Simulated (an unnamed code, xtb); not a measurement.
Relative energy of two structures of C2H3GeN

Structure a is a singlet given by its coordinates and structure b is a singlet given by its coordinates. Both are isolated molecules in the gas phase, relaxed with PBE0-D3(BJ)/def2-SVP.

a (Å):

```tsv
atom	x (Å)	y (Å)	z (Å)
C	0.7977	1.1466	3.1741
C	1.6207	0.0037	2.7518
Ge	1.2603	1.1141	1.0096
N	-0.0378	1.6070	2.2787
H	0.9715	1.6767	4.1347
H	1.0324	-0.9109	2.6064
H	2.5817	-0.1928	3.2458
```

Close contacts (Å): C1–C2 1.47, C1–Ge3 2.21, C1–N4 1.31, C2–Ge3 2.10, Ge3–N4 1.88, C1–H5 1.11, C2–H6 1.10, C2–H7 1.10.

b (Å):

```xyz
7

C     1.9355   -0.1743   -0.4876
C    -0.7423   -0.0759    0.6030
Ge    1.0651    0.5242    1.1513
N     2.5384   -0.5464   -1.4113
H    -0.7405   -1.1683    0.4463
H    -1.0103    0.3782   -0.3663
H    -1.5002    0.1860    1.3544
```

Close contacts (Å): C1–Ge3 1.98, C1–N4 1.16, C2–Ge3 1.98, C2–H5 1.10, C2–H6 1.10, C2–H7 1.10.

Q: Estimate which is lower in electronic energy at CCSD(T)/def2-TZVP, and by roughly how much.

A: The CCSD(T)/def2-TZVP calculation puts structure b lower, by 0.681 eV.

How the difference moves with the method:

```tsv
level	geometry	E(b) − E(a) (eV)	departure from the last row (eV)	job, with rough time for the two
GFN2-xTB	GFN2-xTB	+0.411	+1.092	optimisation
HF/STO-3G	GFN2-xTB	−1.591	−0.910	single point, 0.26 s
r2SCAN-D4/def2-SVP	GFN2-xTB	−0.367	+0.314	single point, 2.5 s
PBE0-D3(BJ)/def2-SVP	PBE0-D3(BJ)/def2-SVP	−0.346	+0.334	optimisation, 27 s
HF/def2-TZVP	PBE0-D3(BJ)/def2-SVP	−1.064	−0.384	part of the CCSD(T) run
MP2/def2-TZVP	PBE0-D3(BJ)/def2-SVP	−0.631	+0.050	part of the CCSD(T) run
CCSD(T)/def2-TZVP	PBE0-D3(BJ)/def2-SVP	−0.681		single point, 70 s
```

GFN2-xTB puts the two in the other order. The largest departure from CCSD(T)/def2-TZVP is that of GFN2-xTB, 1.092 eV.

With harmonic frequencies from PBE0-D3(BJ)/def2-SVP (ideal gas, rigid rotor, one conformer each, 298.15 K, 1 atm): on the last row, ΔE + ΔZPE = −0.767, ΔH = −0.721, ΔG = −0.833 eV.

The correlated steps freeze 12 core orbitals; the filled d shell of Ge is correlated, in a basis made for valence electrons. Mirror images aren't counted in ΔG. Programs: unnamed code, xtb 6.7.1; the last row on 2 threads of Arm Neoverse V2 on a shared host.
